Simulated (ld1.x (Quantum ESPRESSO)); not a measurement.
# Pu: one change to a TM potential, before and after

ld1.x (Quantum ESPRESSO) 7.5 input, shortened:

```
&input
   title='Pu', zed=94., rel=1, dft='WC', iswitch=3,
   config='[Rn] 5f6 6d0 7s0 7p0'
 /
 &inputp
   pseudotype=2, tm=.true., lloc=-1, rcloc=2.05,
   nlcc=.true.
 /
4
6S  1  0   2.00   0.00  1.70  1.70  0.0
6P  2  1   6.00   0.00  1.75  1.75  0.0
6D  3  2   0.00   0.00  2.75  2.75  0.0
5F  4  3   6.00   0.00  1.75  1.75  0.0
 &test
   configts(1)='5f6 6s2 6p6 6d0 7s0 7p0'
 /
```

All-electron outer shells of the reference configuration (Wu–Cohen, scalar-relativistic, ld1.x):

| shell | level (eV) | outermost node (bohr) | outermost maximum (bohr) |
| --- | --- | --- | --- |
| 5p | -236.18 | 0.39 | 0.67 |
| 5d | -119.17 | 0.41 | 0.76 |
| 6s | -62.47 | 0.75 | 1.29 |
| 6p | -35.78 | 0.85 | 1.56 |
| 5f | -15.22 | 0.42 | 0.99 |
| 7s | -14.46 | 1.68 | 3.14 |
| 6d | -13.10 | 1.03 | 2.27 |
| 7p | -9.59 | 2.11 | 4.13 |

Change: wave 6s (bound): rc 1.70 bohr becomes 6s (bound): rc 1.88 bohr.

Cutoffs: the cutoffs (Ry, on a coarse ladder) from which the occupation-weighted sum of valence levels, in a spherical-Bessel basis at the reference potential, stays within 10 and 1 mRy of its value at 400 Ry; they do not see the model core or the augmentation charge, which bear on the density cutoff. Errors are all-electron minus pseudo energies relative to the spin-unpolarised reference configuration.

Question: What does the change do?

Answer: The potential gets neither clearly harder nor softer (100 Ry and 110 Ry → 100 Ry and 110 Ry); the f channel sets the loose cutoff, while the largest relative change is in s, which becomes softer; of the 7 tests that both files solve, the error grows in 6 and shrinks in 0 by more than 15 % and 0.3 meV (median size 28.3 → 62.1 meV); the range in which the s phases agree narrows (upper end 3.6 → -1.0); neither file shows a bound ghost. More of the atom is replaced by a form fitted at one configuration, so other configurations suffer.

```csv
quantity,base,changed
"cutoff, loose",100 Ry,100 Ry
"cutoff, tight",110 Ry,110 Ry
loose cutoff by channel (10 mRy a level),"s 45 Ry, p 25 Ry, f 90 Ry","s 35 Ry, p 25 Ry, f 90 Ry"
bound ghosts,none,none
"error for 5f6 6s2 6p6 6d0 7s2 7p0, meV [ΔE -17.93 eV]",-40,+91
"error for 5f6 6s2 6p6 6d0 7s1 7p0, meV [ΔE -11.60 eV]",-28,+62
"error for 5f5 6s2 6p6 6d0 7s0 7p0, meV [ΔE 21.68 eV]",+8.6,+13
"error for 5f7 6s2 6p6 6d0 7s0 7p0, meV [ΔE -9.62 eV]",-44,-43
"error for 5f5 6s2 6p6 6d0 7s2 7p0, meV [ΔE -10.76 eV]",-54,+228
"error for 5f6 6s2 6p6 6d1 7s1 7p0, meV [ΔE -15.36 eV]",-18,+46
"error for 5f6 6s2 6p6 6d0 7s1 7p1, meV [ΔE -14.87 eV]",-8.7,+64
s: phases at 3.01 bohr within 0.05 rad from the reference energy up to (Ry; the scan ends near 5),3.6,-1.0
p: phases at 3.01 bohr within 0.05 rad from the reference energy up to (Ry; the scan ends near 5),-0.0,-0.0
d: phases at 3.01 bohr within 0.05 rad from the reference energy up to (Ry; the scan ends near 5),1.4,1.4
f: phases at 3.01 bohr within 0.05 rad from the reference energy up to (Ry; the scan ends near 5),0.5,0.5
```

Time and hardware: two timed runs behind this took 3.3 s of wall time each, on one thread (processor not recorded).
